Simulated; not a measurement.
Computed with an electronic-structure code on PBE0-D4/def2-TZVP structures; ΔE is electronic, products minus reactants. CCSD(T)/CBS is the MP2 limit (def2-TZVPP, def2-QZVPP) plus CCSD(T) − MP2 in def2-TZVPP, frozen cores. This one scheme is used for every species. Functionals use def2-TZVPP. B3LYP here is the variant with VWN-RPA as its local correlation; programs differ in this. One conformer a species, not always the lowest.

Consider the formal exchange of groups at the Si–C bond: `B[SiH](C)C#C` + CH₃OH → `B[SiH](C)CO` + acetylene.

| level | ΔE (kcal/mol) | difference from CCSD(T)/CBS |
| --- | --- | --- |
| PBE-D4 | 12.9 | -1.1 |
| B3LYP-D4 | 14.1 | 0.1 |
| ωB97X-V | 13.4 | -0.6 |
| B2PLYP | 14.9 | 0.9 |
| r2SCAN | 14.2 | 0.2 |
| B3LYP | 14.9 | 0.9 |
| MP2/def2-TZVPP | 15.0 | 1.0 |
| SCS-MP2/def2-TZVPP | 15.4 | 1.4 |
| CCSD/def2-TZVPP | 14.3 | 0.3 |
| MP2/CBS(def2) | 14.9 | 0.9 |
| CCSD(T)/CBS | 14.0 | 0 |

Largest T1 diagnostic among the species: 0.013.

From PBE to PBE0 (25 % exact exchange), in def2-TZVPP and without D4, ΔE moves by +0.8 kcal/mol. In def2-TZVPP, CCSD(T) changes the Hartree–Fock value by −3.2 kcal/mol (the triples alone add −0.3 kcal/mol) and MP2 changes it by −2.2 kcal/mol. The D4 term adds −0.9 kcal/mol with B3LYP and −0.5 kcal/mol with PBE0; it sums over pairs of atoms, weighted by their polarisabilities, and B3LYP, whose exchange is more repulsive, gets the larger term.

CCSD(T)/CBS has its own doubt, a few kJ/mol and more with outer-core shells, so smaller differences from it don't rank the levels.

Wall times of runs on species here (4 to 14 atoms): PBE-D4/def2-TZVPP single point (4 runs), 0.4 to 2.6 s each on 2 to 4 threads; wB97X-V/def2-TZVPP single point (4 runs), 0.85 to 8 s each on 2 to 4 threads; MP2/def2-QZVPP single point (2 runs), 21 to 24 s each on 4 threads; CCSD(T)/def2-TZVPP single point (4 runs), 1.1 s to 2.8 min each on 2 to 4 threads. They ran on AMD EPYC 9B14 or Arm Neoverse V1 (where recorded). Some hosts were shared with other jobs. The program was a development build.
